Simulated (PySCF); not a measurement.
diethyl sulfide (C4H10S), singlet, at a GFN2-xTB geometry.

Input for PySCF:
```python
from pyscf import gto, scf, solvent

mol = gto.M(
    atom='''
C     2.560606   -0.007073   -0.238776
C     1.106287    0.252624   -0.579897
S     0.038089   -0.230263    0.827561
C    -1.553677    0.474351    0.280217
C    -2.193098   -0.309231   -0.850637
H     2.850382    0.563015    0.640595
H     3.196441    0.283569   -1.072749
H     2.716469   -1.062629   -0.029508
H     0.930452    1.312665   -0.769247
H     0.802839   -0.330055   -1.450228
H    -1.374642    1.513101   -0.000620
H    -2.182362    0.450852    1.169773
H    -2.314900   -1.350947   -0.563325
H    -1.582579   -0.265909   -1.749864
H    -3.172224    0.106516   -1.081247
''',
    basis='6-31g',
    charge=0,
    spin=0,
    verbose=4,
)

mf = scf.RHF(mol)
mf = mf.PCM()
mf.with_solvent.method = 'IEF-PCM'
mf.with_solvent.eps = 7.4257
mf.with_solvent.lebedev_order = 41
mf.kernel()
```

Problem. What does this run give for the nuclear repulsion energy, dipole moment, HOMO-LUMO gap, HOMO energy, Mulliken (on the basis functions themselves) charges in atom order?

Solution. 
```
Item                                                                                                                                                                                                          Value
------------------------------------------------------------------  -----------------------------------------------------------------------------------------------------------------------------------------------
nuclear repulsion energy                                                                                                                                                                                236.1562 Eh
dipole moment                                                                                                                                                                                                2.70 D
HOMO-LUMO gap                                                                                                                                                                                              14.50 eV
HOMO energy                                                                                                                                                                                                -9.22 eV
Mulliken (on the basis functions themselves) charges in atom order  C1 -0.46, C2 -0.55, S3 0.18, C4 -0.57, C5 -0.45, H6 0.17, H7 0.17, H8 0.17, H9 0.20, H10 0.21, H11 0.20, H12 0.21, H13 0.17, H14 0.17, H15 0.17
```
